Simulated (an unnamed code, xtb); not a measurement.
Pulling on the Sn1–H2 bond in CH4OSn (SMILES C[O][SnH]) (multiplicity 1 held, fragments rigid). Energies count from the point at 1.803 Å.
Geometry at that point (charge 0, multiplicity 1):
```xyz
7

Sn    -0.25585    -0.35398     0.47968
H     -1.29538    -0.77679    -0.93204
O      0.88269     0.89220    -0.56591
C      0.78582     1.22657    -1.93455
H      0.62947     2.30497    -2.04038
H      1.72035     0.96984    -2.44378
H     -0.03834     0.70385    -2.43319
```

| level | energy at R = 5.771 Å (eV) | cost |
|---|---|---|
| GFN2-xTB | 3.981 | - |
| R-HF/def2-SVP | 5.834 | - |
| U-HF/def2-SVP | 1.984 | - |
| R-MP2/def2-SVP | 3.806 | - |
| U-MP2/def2-SVP | 2.557 | - |
| R-SCS-MP2/def2-SVP | 3.450 | - |
| U-SCS-MP2/def2-SVP | 2.657 | - |
| R-CCSD/def2-SVP | 3.026 | - |
| U-CCSD/def2-SVP | 2.696 | - |
| R-CCSD(T)/def2-SVP | 2.029 | - |
| U-CCSD(T)/def2-SVP | 2.705 | - |
| CASSCF(2,2)/def2-SVP | 2.500 | - |
| SC-NEVPT2 on CASSCF(2,2)/def2-SVP | 2.574 | ×1 |
| FIC-NEVPT4(SD) on CASSCF(2,2)/def2-SVP | 2.666 | ×1 |
| FIC-MRCISD on CASSCF(2,2)/def2-SVP | 2.686 | - |
| FIC-MRCISD+Q on CASSCF(2,2)/def2-SVP | 2.712 | ×1 |

The rows run from 1.984 (U-HF/def2-SVP) to 5.834 eV (R-HF/def2-SVP). In def2-SVP the value moves U-HF 1.984, U-MP2 2.557, U-CCSD 2.696, U-CCSD(T) 2.705, a shift of 0.721 from U-HF to U-CCSD(T). At this distance R-CCSD (3.026 eV) ends too high and R-CCSD(T) (2.029 eV) too low beside FIC-MRCISD+Q (2.712 eV), which is a failure of restricted coupled cluster on a broken bond and not the bond's true energy.

R- and RO- levels are restricted; in cc, def2 and unpolarised 6-31G sets they are followed outwards from rest. U- levels take the lowest unrestricted solution at each point, which mixes spins at long bonds. Active spaces are followed from a long bond inwards. Curves can end on different states.

Frozen-core correlation. Filled d and f shells under p-block atoms count as core.

Doubts at one or more of the structures used: a restricted determinant that unrestricted orbitals would lower (R-HF/def2-SVP, R-MP2/def2-SVP, R-SCS-MP2/def2-SVP, R-CCSD/def2-SVP, R-CCSD(T)/def2-SVP); a spin-contaminated determinant (U-HF/def2-SVP, U-MP2/def2-SVP, U-SCS-MP2/def2-SVP, U-CCSD/def2-SVP, U-CCSD(T)/def2-SVP); other coupled-cluster roots lie near (R-CCSD/def2-SVP, R-CCSD(T)/def2-SVP); T1 above 0.05 (R-CCSD/def2-SVP, R-CCSD(T)/def2-SVP).

Codes used: unnamed code; xtb for the GFN methods. Values without a source in brackets are computed. In def2 rows elements past Kr take small-core potentials, without spin–orbit coupling. The GFN methods have no spin term and hold the electronic entropy of 300 K.

Costs are rough ratios of core time to FIC-NEVPT4(SD) on CASSCF(2,2)/def2-SVP (about 4 s over the structures, on one shared machine); a dash marks a level with no comparable run of its own.
